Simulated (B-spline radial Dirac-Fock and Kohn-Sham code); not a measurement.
Compton profile of Lr⁴⁸⁺

System: Lr⁴⁸⁺, configuration [Kr] 4d10 4f9.

The run's input, task.json:

```json
{"items": [{
  "Z": 103,
  "q": 48,
  "cfg": [[1, 0, 2], [2, 0, 2], [2, 1, 6], [3, 0, 2], [3, 1, 6], [3, 2, 10], [4, 0, 2], [4, 1, 6], [4, 2, 10], [4, 3, 9]],
  "A": 266,
  "rrms": 5.9465,
  "do": ["scatter"],
  "s": [0.0, 0.05, 0.1, 0.15, 0.2, 0.25, 0.3, 0.35, 0.4, 0.45, 0.5, 0.6, 0.7, 0.8, 0.9, 1.0, 1.1, 1.2, 1.4, 1.6, 1.8, 2.0, 2.5, 3.0, 3.5, 4.0, 5.0, 6.0],
  "pz": [0, 0.1, 0.2, 0.3, 0.4, 0.5, 0.6, 0.8, 1.0, 1.2, 1.4, 1.6, 1.8, 2.0, 2.5, 3.0, 4.0, 5.0, 7.0, 10.0, 15.0, 20.0, 30.0, 40.0, 60.0, 100.0],
  "hv_scatter": [1000, 2000, 8047.8, 17479.3, 50000, 200000, 500000, 1000000]
}]}
```

Command: `python xray_run.py task.json out`

These are calculated numbers from a radial finite-basis atomic code; the model is the impulse approximation on Dirac-Fock densities. pz is in atomic units of momentum; subshell profiles are per electron, for a selection of subshells; open shells are spread over both j values by their weights.

| pz | J total | J 1s1/2 | J 4p1/2 | J 4f7/2 |
| --- | --- | --- | --- | --- |
| 0 | 1.962 | 0.00613 | 0.0568 | 0.0355 |
| 0.8 | 1.956 | 0.00613 | 0.0568 | 0.0355 |
| 1 | 1.952 | 0.00613 | 0.0568 | 0.0355 |
| 1.2 | 1.948 | 0.00613 | 0.0567 | 0.0355 |
| 1.4 | 1.943 | 0.00613 | 0.0567 | 0.0355 |
| 1.6 | 1.937 | 0.00613 | 0.0566 | 0.0355 |
| 1.8 | 1.930 | 0.00613 | 0.0565 | 0.0355 |
| 2 | 1.923 | 0.00613 | 0.0564 | 0.0355 |
| 2.5 | 1.899 | 0.00613 | 0.0558 | 0.0355 |
| 3 | 1.871 | 0.00612 | 0.0548 | 0.0355 |
| 4 | 1.795 | 0.00611 | 0.0514 | 0.0354 |
| 5 | 1.695 | 0.00610 | 0.0459 | 0.0353 |
| 7 | 1.439 | 0.00607 | 0.0309 | 0.0339 |
| 10 | 1.029 | 0.00601 | 0.0118 | 0.0275 |
| 15 | 0.5748 | 0.00587 | 0.00455 | 0.0128 |
| 20 | 0.3502 | 0.00568 | 0.00392 | 0.00450 |
| 30 | 0.1511 | 0.00518 | 0.000802 | 0.000486 |
| 40 | 0.07526 | 0.00458 | 0.000263 | 6.11e-05 |
| 60 | 0.02546 | 0.00336 | 0.000204 | 1.89e-06 |
| 100 | 0.006458 | 0.00161 | 4.44e-05 | < 1e-6 |

J(0) = 1.962. The 4d5/2 subshell gives the largest part, 14 %.

Mean momentum ⟨p⟩ by subshell (a.u.): 1s1/2 142, 2s1/2 50.0, 2p1/2 64.2, 2p3/2 47.3, 3s1/2 24.3, 3p1/2 28.8, 3p3/2 23.8, 3d3/2 28.5, 3d5/2 27.2, 4s1/2 13.6, 4p1/2 15.3, 4p3/2 13.4, 4d3/2 15.2, 4d5/2 14.7, 4f5/2 16.4, 4f7/2 16.2.
